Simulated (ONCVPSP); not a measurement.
## Pseudopotential generation for Mn (Z = 25): ONCV, PBEsol, scalar-relativistic.

manganese (Mn), optimised norm-conserving Vanderbilt (ONCV), made with ONCVPSP 4.0.1 (PBEsol, scalar-relativistic). Core [Ne], reference 3s2 3p6 3d5 4s1 4p1. Waves: 3s+4s: rc 1.65 bohr, ncon 4, nbas 7, qcut 7.6 1/bohr, 2 projectors; 3p+4p: rc 1.65 bohr, ncon 4, nbas 8, qcut 9.3 1/bohr, 2 projectors; 3d: rc 1.00 bohr, ncon 4, nbas 9, qcut 9.8 1/bohr, 1 projector. Local part: polynomial inside 0.70 bohr (lpopt 5, dvloc0 3 Ha). Core correction: polynomial model core, fcfact 0.75.

All-electron outer shells of the reference configuration (PBEsol, scalar-relativistic, ld1.x):

| shell | level (eV) | outermost node (bohr) | outermost maximum (bohr) |
| --- | --- | --- | --- |
| 2s | -744.65 | 0.08 | 0.23 |
| 2p | -631.30 | – | 0.19 |
| 3s | -87.27 | 0.34 | 0.74 |
| 3p | -56.11 | 0.31 | 0.75 |
| 3d | -8.35 | – | 0.76 |
| 4s | -6.10 | 1.05 | 2.47 |
| 4p | -2.12 | 1.16 | 3.30 |

Task: Does the generator finish with these settings?

Result: Yes, a potential is produced and its reference levels are reproduced.

Task: Estimate the cutoffs (Ha) at which the residual kinetic energy of the hardest occupied pseudo-wave falls to 1 and 0.1 mHa per electron.

Result: 273 Ha and 321 Ha.

Task: What does a ghost test show?

Result: No bound ghost flagged; GHOST(+) flagged for s at 210.7 eV.

Task: Which valence shell sets the plane-wave cutoff?

Result: 3d: 273 Ha for 1 mHa per electron, against 28 Ha for 3p.

Its largest configuration-test error is -0.9 meV (3s2 3p6 3d5 4s0 4p0). 1 of 4 tests not solved or not reliable.

Time and hardware: the ONCVPSP run behind this took 4.5 s (wall time) on one thread (processor not recorded).
